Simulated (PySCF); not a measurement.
4-ethylbenzaldehyde, C9H10O.
Numbering: `[CH3:1][CH2:2][c:3]1[cH:4][cH:5][c:6]([CH:7]=[O:8])[cH:9][cH:10]1` (hydrogens: H11, H12, H13 on C1; H14, H15 on C2; H16 on C4; H17 on C5; H18 on C7; H19 on C9; H20 on C10)

A GFN2-xTB structure was refined with PBE0-D3(BJ)/def2-SVP geometry optimisation, gas phase in PySCF 2.14.0. Its GFN2-xTB values:

| coordinate | GFN2-xTB |
| --- | --- |
| C1–C2 | 1.531 Å |
| C1–H11 | 1.088 Å |
| C2–C3 | 1.500 Å |
| C2–H14 | 1.092 Å |
| C3–C4 | 1.392 Å |
| C4–C5 | 1.378 Å |
| C4–H16 | 1.081 Å |
| C5–C6 | 1.396 Å |
| C5–H17 | 1.080 Å |
| C6–C7 | 1.464 Å |
| C7=O8 | 1.206 Å |
| C7–H18 | 1.110 Å |
| C9–H19 | 1.081 Å |
| C1–C2–C3 | 110.3° |
| C2–C3–C4 | 120.3° |
| C3–C4–C5 | 120.7° |
| C4–C3–C10 | 118.9° |
| C4–C5–C6 | 120.3° |
| C5–C6–C7 | 120.0° |
| C5–C6–C9 | 119.2° |
| C6–C7–O8 | 125.5° |

**Question.** How do these coordinates change at the PBE0-D3(BJ)/def2-SVP level?

**Answer.** 
```json
{"coordinate": "C9–H19", "PBE0-D3(BJ)/def2-SVP (Å or °)": "1.094", "change": "+0.013"}
{"coordinate": "C4–H16", "PBE0-D3(BJ)/def2-SVP (Å or °)": "1.094", "change": "+0.013"}
{"coordinate": "C6–C7", "PBE0-D3(BJ)/def2-SVP (Å or °)": "1.477", "change": "+0.013"}
{"coordinate": "C1–H11", "PBE0-D3(BJ)/def2-SVP (Å or °)": "1.101", "change": "+0.013"}
{"coordinate": "C5–H17", "PBE0-D3(BJ)/def2-SVP (Å or °)": "1.093", "change": "+0.013"}
{"coordinate": "C3–C4", "PBE0-D3(BJ)/def2-SVP (Å or °)": "1.404", "change": "+0.012"}
{"coordinate": "C7–H18", "PBE0-D3(BJ)/def2-SVP (Å or °)": "1.121", "change": "+0.011"}
{"coordinate": "C2–H14", "PBE0-D3(BJ)/def2-SVP (Å or °)": "1.102", "change": "+0.010"}
{"coordinate": "C4–C5", "PBE0-D3(BJ)/def2-SVP (Å or °)": "1.387", "change": "+0.009"}
{"coordinate": "C5–C6", "PBE0-D3(BJ)/def2-SVP (Å or °)": "1.401", "change": "+0.005"}
{"coordinate": "C1–C2", "PBE0-D3(BJ)/def2-SVP (Å or °)": "1.527", "change": "-0.004"}
{"coordinate": "C2–C3", "PBE0-D3(BJ)/def2-SVP (Å or °)": "1.504", "change": "+0.004"}
{"coordinate": "C7=O8", "PBE0-D3(BJ)/def2-SVP (Å or °)": "1.206", "change": "0.000"}
{"coordinate": "C1–C2–C3", "PBE0-D3(BJ)/def2-SVP (Å or °)": "112.4", "change": "+2.1"}
{"coordinate": "C6–C7–O8", "PBE0-D3(BJ)/def2-SVP (Å or °)": "124.8", "change": "-0.7"}
{"coordinate": "C5–C6–C9", "PBE0-D3(BJ)/def2-SVP (Å or °)": "119.5", "change": "+0.3"}
{"coordinate": "C4–C3–C10", "PBE0-D3(BJ)/def2-SVP (Å or °)": "118.6", "change": "-0.3"}
{"coordinate": "C4–C5–C6", "PBE0-D3(BJ)/def2-SVP (Å or °)": "120.0", "change": "-0.3"}
{"coordinate": "C3–C4–C5", "PBE0-D3(BJ)/def2-SVP (Å or °)": "120.9", "change": "+0.2"}
{"coordinate": "C2–C3–C4", "PBE0-D3(BJ)/def2-SVP (Å or °)": "120.5", "change": "+0.2"}
{"coordinate": "C5–C6–C7", "PBE0-D3(BJ)/def2-SVP (Å or °)": "120.2", "change": "+0.2"}
```

The energy falls by 4.8 kJ/mol over 7 energy and gradient evaluations, the largest force component goes from 0.0097 to 2.7e-04 Eh/bohr, and the atoms move by 0.033 Å rms after alignment. Among the bonds, C6–C7, C1–H11, C1–H12, C1–H13, C4–H16, C5–H17, C9–H19 and C10–H20 change most and about equally (+0.013 to +0.014 Å). Bonds longer at the end by more than 0.005 Å: 15 of 20; shorter: 0. Rotational constants go from 3986, 700.4, 631.8 to 3965, 689.6, 622.2 MHz.

The run used 190 basis functions and 49 SCF cycles in all.

PBE0-D3(BJ)/def2-SVP frequencies: not computed here. The numbers are those of one conformer.

The values belong to the conformer `[CH3:1][CH2:2][c:3]1[cH:4][cH:5][c:6]([CH:7]=[O:8])[cH:9][cH:10]1`: C1–C2–C3–C4 -84°, C5–C6–C7–O8 1°.

Timing: the PBE0-D3(BJ)/def2-SVP geometry optimisation behind this (20 atoms in its input) took 2.9 min of wall time on one thread (processor not recorded).
